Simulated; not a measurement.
Excited configurations of Th+: one electron is placed in a higher orbital outside [Rn] 5f1 6d1. The ground configuration is [Rn] 6d1 7s2. Method: Dirac Kohn-Sham, PBEsol, spin-unpolarised, spherical densities, point nucleus; open shells fill j = l - 1/2 first; computed with a radial shooting solver on a logarithmic mesh with Libxc functionals. Excitation = E - E(ground); binding = E(ion) - E, where the ion is the core of charge +2; n* = 2/sqrt(2 binding) in atomic units, and the quantum defect is n - n*.

| outer orbital | excitation (eV) | binding (eV) | quantum defect | eigenvalue (eV) | <r> (bohr) |
|---|---|---|---|---|---|
| 6f5/2 | 8.366 | 3.485 | 2.048 | -2.473 | 8.791 |
| 7s1/2 | 0.362 | 11.489 | 4.824 | -8.900 | 3.903 |
| 7p1/2 | 3.451 | 8.400 | 4.455 | -6.332 | 4.728 |
| 7d3/2 | 7.277 | 4.574 | 3.551 | -3.443 | 7.865 |
| 7f5/2 | 9.503 | 2.348 | 2.185 | -1.767 | 15.06 |

The Delta-SCF ionisation energy is 11.851 eV (NIST Atomic Spectra Database: 12.1 eV, measured). Self-interaction in the functional shifts the binding energies and quantum defects, so they are the method's values and not measured ones. Spin polarisation and multiplet splitting are left out, so open shells lie too high by an amount that depends on their filling.

Beside tabulated values, note that spin-unpolarised runs miss the spin-polarisation part of the exchange energy of open shells.

Time and hardware: 7 timed runs behind this took 0.17 to 0.21 s of wall time each (median 0.19 s), on one thread (processor not recorded).
